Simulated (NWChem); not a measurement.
```tsv
	SMILES	formula	geometry optimised at
A	[CH3][Cd][O]C	C2H6CdO	PBE0/def2-SVP
B	[F][Zn][CH3]	CH3FZn	PBE0/def2-SVP
C	[Cl][Sr][F]	SrClF	PBE0/def2-SVP
D	[NH2][Sn]([OH])([OH])[Cl]	SnNH4O2Cl	PBE0/def2-SVP
```

### Question
Rank by dipole moment, lowest first, as NWChem gives it at TPSS/def2-SVP; def2 core potentials past Kr. Flexible species stand in one conformer each, which need not be the lowest.

### Answer
D (1.31 D), A (1.82 D), B (2.33 D), C (5.34 D)
